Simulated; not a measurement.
Question: Species: Ac18+. Configuration: [Xe] 4f14 5d3 (the NIST ground configuration). All-electron calculation, scalar-relativistic Kohn-Sham, LB94 model potential, spin-polarised, spherical densities, finite nucleus; open shells are filled with parallel spins first (spin-orbit coupling, left out, can overturn this in heavy ions); Fermi nuclear charge, rms radius 5.6697 fm. Program: a radial shooting solver on a logarithmic mesh with Libxc functionals. Some entries of the table are withheld. Estimate them.

orbital,occ.,eigenvalue (eV),<r^2> (bohr^2),r(max) (bohr)
1s down,1,-107706.9,0.0002865,0.008610
1s up,1,-107706.8,0.0002865,0.008610
2s up,1,-20219.88,0.004296,0.05075
2s down,1,-20219.65,0.004296,0.05074
2p up,3,-17057.09,0.003776,0.04298
2p down,3,-17056.92,0.003776,0.04298
3s up,1,-5332.210,0.02750,0.1434
3s down,1,-5331.950,0.02750,0.1434
3p up,3,-4445.948,0.02911,0.1453
3p down,3,-4445.682,0.02911,0.1453
3d up,5,-3635.146,0.02416,0.1186
3d down,5,-3634.668,0.02417,0.1186
4s up,1,-1602.175,0.1282,0.3200
4s down,1,-1601.547,0.1283,0.3201
4p up,3,-1312.376,0.1481,0.3405
4p down,3,-1311.928,0.1483,0.3405
4d up,5,-1006.120,0.1616,0.3439
4d down,5,-1005.814,0.1618,0.3440
4f up,7,-676.6441,0.1624,0.2999
4f down,7,-676.4740,0.1626,0.2999
5s down,1,(1),0.5259,0.6601
5s up,1,(2),0.5284,0.6611
5p up,3,-522.0077,0.6438,0.7272
5p down,3,-521.6281,0.6402,0.7256
5d up,3,-416.1829,(3),0.8071
5d down,0,-415.2476,(4),0.8046

Answer: 
(1) 5s down eigenvalue (eV): -616.7339
(2) 5s up eigenvalue (eV): -616.5451
(3) 5d up <r^2> (bohr^2): 0.8097
(4) 5d down <r^2> (bohr^2): 0.8051

Time and hardware: the calculation behind this took 0.27 s (wall time) on one thread (processor not recorded).
